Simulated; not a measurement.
A made-up structure of C2H3BN, doublet:

| atom | x (Å) | y (Å) | z (Å) |
| --- | --- | --- | --- |
| C1 | -0.2633 | -2.2421 | 1.3560 |
| C2 | -0.3402 | -1.3105 | 0.5831 |
| B3 | -0.3803 | -0.1000 | -0.3539 |
| N4 | 0.4881 | 0.9617 | -0.1598 |
| H5 | 0.2273 | -3.1187 | 1.6942 |
| H6 | 1.1659 | 0.9874 | 0.5835 |
| H7 | 0.4928 | 1.7734 | -0.7526 |

It is relaxed with PBE-D4/def2-SVP and then PBE0-D4/def2-TZVP. Atoms count as bonded within 1.22 times the sum of their covalent radii (H–H: 0.88 Å). The end point is not checked to be a true minimum.

(1) Does its bonding change? (Judge from chemistry; the calculation decides.)

Results:

(1) The calculation gives: No: no bond forms or breaks.

Where it ends: The first stage lowers the energy by 0.39 eV in 10 steps. It ends as C₂H₃BN ([CH][C][B][NH2]):
C1  (-0.142, -2.393, 1.255)
C2  (-0.124, -1.344, 0.645)
B3  (-0.222, -0.118, -0.186)
N4  (0.488, 1.059, -0.185)
H5  (-0.158, -3.314, 1.790)
H6  (1.247, 1.247, 0.455)
H7  (0.301, 1.814, -0.823)
(Å)

Labels in which every atom is bracketed show which atoms are joined, not bond orders.

For scale, one of the runs: PBE0-D4/def2-TZVP relaxation, 142 basis functions, launched by `dft run in.yaml --threads 2 --pin off --events-out ev --progress --plain --max-ram 4352MiB`. The run took about 26 s on 2 CPU threads of an Arm Neoverse V1 (shared host).
